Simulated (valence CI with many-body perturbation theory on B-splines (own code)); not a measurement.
The numbers below are computed, except where a source is named.
Basis-set convergence for Ra23+

Method: relativistic CI+MBPT: five valence electrons over a frozen Dirac-Fock core [Kr] 4d10 4f14, radial functions for each j: 9 s, 9 p, 8 d, 6 f, 3 g, 1 h, with the one-electron correlation potential Σ1, the two-electron term Σ2, the three-electron term Σ3, Breit, model QED; selected CI, second order for the rest, scaled by the run's own slope (own B-spline code, finite nucleus).

No measured spectrum was set against this ion. As an estimate, levels hold to about 250 cm⁻¹ or 0.2 % of their energy and the worst to 1 %, as in measured heavy ions of charge 2 to 7; those with d or f electrons hold less well. The list stops below the first excitations out of the core.

The reference run has the lowest level (5s^2 5p1/2^2 5p3/2) J=3/2 and an ionisation energy of 640.695 eV. Its largest variational space holds 19999 state functions.

Levels are named by their leading jj configuration (3d3/2^4 stands for four electrons in 3d with j = 3/2), which in mixed levels can hold well under half, so a name can repeat and another be missing.

Changed runs:
A. basis 6 s, 6 p, 5 d, 3 f, 1 g
B. basis 5 s, 5 p, 4 d, 2 f

Excitation energies of the reference run in cm⁻¹, and shifts in cm⁻¹:

```
                     Level  Reference       A       B
(5s^2 5p1/2 5p3/2^2) J=3/2     371141    -146    -412
(5s^2 5p1/2 5p3/2^2) J=5/2     395386     -35     +29
(5s^2 5p1/2 5p3/2^2) J=1/2     426139     +34    +258
(5s^2 5p1/2^2 5d3/2) J=3/2     730784     +45    +438
      (5s^2 5p3/2^3) J=3/2     802112     -88     -68
(5s^2 5p1/2^2 5d5/2) J=5/2     806019    -114    -112
(5s 5p1/2^2 5p3/2^2) J=5/2     862530     +45    +531
    Ionisation energy (eV)    640.695  -0.047  -0.149
```

Run times: 3 timed runs behind this took 71 to 99 s of wall time each, on one thread of Arm Neoverse V2. The hosts were shared, so the times are rough.
